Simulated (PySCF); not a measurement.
NICS in rings of unrelated molecules.

Probes without a nucleus sit at each ring's centroid and 1 Å off its mean plane on both sides; NICS is minus the shielding there, NICSzz its component along the normal. Level: GIAO PBE0/pcSseg-1 (PySCF, non-relativistic, gas phase) on the GFN2-xTB geometries, one conformer each. Atom numbers follow the mapped SMILES.

Problem. Order these rings by mean NICS(1)zz, lowest (most negative) first (ppm).
A. ring C2–C3–P4–C5–C9–N10 in `[CH3:1][c:2]1[cH:3][p:4][c:5]([CH:6]2[CH2:7][CH2:8]2)[cH:9][n:10]1`
B. ring N4–N5–N6–C7–C8 in `[CH3:1][CH:2]([CH3:3])[n:4]1[n:5][n:6][cH:7][c:8]1[SiH3:9]`
C. ring C2–C3–C4–C5–C6 in `[CH2:1]=[C:2]1[CH:3]=[CH:4][CH:5]=[C:6]1[Cl:7]`
D. ring C2–O3–C4–C5–O6 in `[CH3:1][CH:2]1[O:3][CH2:4][CH2:5][O:6]1`
E. ring C3–P4–C5–P6–C7 in `[CH3:1][CH2:2][c:3]1[p-:4][cH:5][p:6][c:7]1[CH:8]([CH3:9])[CH3:10]` (charge -1)
F. ring Si2–C3–C4–C5–C7 in `[CH3:1][Si@H:2]1[CH:3]=[CH:4][C:5]([F:6])=[CH:7]1`
G. ring C2–C3–C4–C5–C6–C11 in `[CH3:1][c:2]1[cH:3][cH:4][cH:5][c:6]([P@@:7]([CH3:8])(=[O:9])[OH:10])[cH:11]1`

Solution. B (-33.5), G (-27.9), E (-25.7), A (-23.7), D (-8.2), C (-0.6), F (1.5).

```csv
SMILES,ring,NICS(0),NICS(1),NICS(1)zz,HOMA,rms pucker (Å),ring atoms with four or more neighbours
CC(C)n1nncc1[SiH3],5-membered ring with 3 N; formal bonds all aromatic,-12.6,-13.4,-33.5,0.97,0.00,0
Cc1cccc([P@@](C)(=O)O)c1,6-membered carbocycle; formal bonds all aromatic,-8.7,-11.5,-27.9,1.00,0.00,0
CCc1[p-]cpc1C(C)C,5-membered ring with 2 P; formal bonds all aromatic,-10.2,-10.4,-25.7,0.76,0.00,0
Cc1cpc(C2CC2)cn1,6-membered ring with N and P; formal bonds all aromatic,-5.9,-10.1,-23.7,0.92,0.00,0
CC1OCCO1,5-membered ring with 2 O; formal bonds all single,-10.5,-3.4,-8.2,–,0.14,3
C=C1C=CC=C1Cl,"5-membered carbocycle; formal bonds 2 double, 3 single",1.0,-2.6,-0.6,-0.03,0.00,0
C[Si@H]1C=CC(F)=C1,"5-membered ring with Si; formal bonds 2 double, 3 single",-1.0,-1.8,1.5,–,0.00,1
```

NICS(0) gives another order. The isotropic NICS(1) gives the same order. Over the 5 rings with a HOMA value its correlation coefficient with NICS(1)zz is -0.96. HOMA uses Krygowski's 1993 parameters; it is left out where a ring has a four-coordinate atom, a triple bond, no multiple bond or a kind of bond without parameters. NICS(1) and NICS(1)zz are means over the two faces.

Time and hardware: 7 timed runs behind this (PBE0/pcSseg-1 NMR shielding; inputs of 12 to 23 atoms) took 16 s to 3.6 min of wall time each (median 47 s), on one thread of various Arm Neoverse processors (where recorded). Some hosts were shared with other jobs.
